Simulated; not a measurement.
Reaction (ligand exchange at a B–C bond): `B[CH2][SnH3]` + `C=CS` → `BSC=C` + `[CH3][SnH3]`

Gas-phase electronic energies from the program, PBE0-D4/def2-TZVP geometries. CBS: MP2 limit from def2 TZ/QZ plus the TZ coupled-cluster correction, frozen cores. This one scheme is used for every species. DFT in def2-TZVPP. B3LYP here is the variant with VWN-RPA as its local correlation; programs differ in this. HSE06 is defined as in plane-wave codes. Elements past krypton have def2 core potentials. For Sn outer-core shells are correlated without core-valence functions, which leaves a few kJ/mol of doubt a bond. Each species was taken in one conformer, which may not be the lowest.

| level | ΔE (kcal/mol) | difference from CCSD(T)/CBS |
| --- | --- | --- |
| PBE-D4 | -18.3 | -0.8 |
| r2SCAN-D4 | -18.3 | -0.8 |
| B3LYP-D4 | -18.3 | -0.8 |
| r2SCAN0-D4 | -18.2 | -0.7 |
| HSE06-D4 | -18.1 | -0.6 |
| ωB97M-V | -17.5 | 0.0 |
| revPBE | -18.7 | -1.2 |
| r2SCANh | -18.3 | -0.8 |
| HSE06 | -18.2 | -0.7 |
| CAM-B3LYP | -18.5 | -1.0 |
| RPA@PBE/def2-TZVPP | -17.5 | 0.0 |
| MP2/def2-SVP | -19.6 | -2.1 |
| CCSD(T)/def2-SVP | -19.4 | -1.9 |
| SCS-MP2/def2-TZVPP | -18.0 | -0.5 |
| CCSD/def2-TZVPP | -17.7 | -0.2 |
| SCS-MP2/def2-QZVPP | -17.8 | -0.3 |
| CCSD(T)/CBS | -17.5 | 0 |

Largest T1 diagnostic among the species: 0.014.

At CCSD(T), def2-SVP lies −1.9 kcal/mol from the extrapolated value and def2-TZVPP −0.5 kcal/mol. Leaving LDA and LC-ωPBE aside and taking each functional with its dispersion term where it has one, the values, not all of them listed here, spread over 1.3 kcal/mol, from B97M-V to ωB97M-V.

CCSD(T)/CBS has its own doubt, a few kJ/mol and more with outer-core shells, so smaller differences from it don't rank the levels.

Wall times of runs on species here (7 to 10 atoms): PBE-D4/def2-TZVPP single point (4 runs), 0.7 to 3.2 s each on 2 to 4 threads; B3LYP-D4/def2-TZVPP single point (4 runs), 0.9 to 5.5 s each on 2 to 4 threads; PBE0-D4/def2-TZVP relaxation (4 runs), 4.5 to 99 s each on 2 to 4 threads; CCSD(T)/def2-QZVPP single point, 5.6 min on 4 threads. They ran on various AMD EPYC, Arm Neoverse and Intel Xeon processors (where recorded). Some hosts were shared with other jobs. The program was a development build.
